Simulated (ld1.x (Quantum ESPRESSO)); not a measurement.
# Plane-wave convergence, ultrasoft potential for arsenic (As)

| Item | Value |
| --- | --- |
| Element | As (Z = 33) |
| Generator | ld1.x (Quantum ESPRESSO) 7.5 |
| Type | ultrasoft |
| Functional | LDA (PZ) |
| Relativity | scalar-relativistic |
| Frozen core | [Ar] |
| Valence charge | 15 |
| Reference configuration | 3d10 4s1.5 4p3.5 |
| Partial waves | 4s (bound): rcut 1.55, rcutus 1.75 bohr; 4s channel at 2.35 Ry: rcut 1.55, rcutus 1.75 bohr; 4p (bound): rcut 1.15, rcutus 1.55 bohr; 4p channel at 0.05 Ry: rcut 1.15, rcutus 1.55 bohr; 3d (bound): rcut 0.60, rcutus 0.70 bohr; 3d channel at 0.3 Ry: rcut 0.60, rcutus 0.70 bohr |
| Local potential | all-electron potential smoothed inside 1.05 bohr (lloc = -1) |
| Core correction | none |
| Augmentation charge | PSQ, inside the norm-conserving radii |

The pseudo-atom Hamiltonian at the reference potential is diagonalised in spherical Bessel functions j_l(qr) that vanish at 20 bohr, with q² up to the cutoff. All-electron valence levels (Ry): 4s -1.1139, 4p -0.4168, 3d -3.0665.

Task: How do the lowest levels (Ry) of each channel move with the cutoff, and are there ghosts?

Result:

```
cutoff (Ry)     s #1     s #2     p #1     p #2     d #1    f #1  Σ f·Δε (mRy)
          8  -1.1107  -0.0357  -0.4137   0.0284   0.0596  0.1143       31275.5
         15  -1.1137  -0.0362  -0.4151   0.0283   0.0556  0.1142       31225.7
         25  -1.1138  -0.0362  -0.4167   0.0282   0.0383  0.1142       31047.0
         35  -1.1140  -0.5573  -0.4168  -0.0079  -0.0323  0.1142       30341.0
         50  -2.5244  -1.1139  -1.1189  -0.4168  -0.3265  0.1142       27398.5
         70  -2.9716  -1.1139  -1.3694  -0.4168  -1.0005  0.1142       20658.5
        100  -3.0733  -1.1139  -1.4284  -0.4168  -2.1264  0.1142        9399.7
        140  -3.0825  -1.1139  -1.4343  -0.4168  -2.8925  0.1142        1738.6
        180  -3.0827  -1.1139  -1.4343  -0.4168  -3.0467  0.1142         196.5
        260  -3.0827  -1.1139  -1.4344  -0.4168  -3.0641  0.1142          22.7
        400  -3.0827  -1.1139  -1.4344  -0.4168  -3.0663  0.1142           0.0
```

Result: ghost states, extra bound levels that the all-electron valence spectrum of the same l lacks: s at -41.9 eV, p at -19.5 eV (a true bound ghost makes a file unfit for plane-wave use); 10 mRy is reached at over 300 Ry and 1 mRy at over 300 Ry.

Test run stopped at test 4 of 9 (negative rho).

The calculation behind this took 1.4 s of wall time on one thread (processor not recorded).
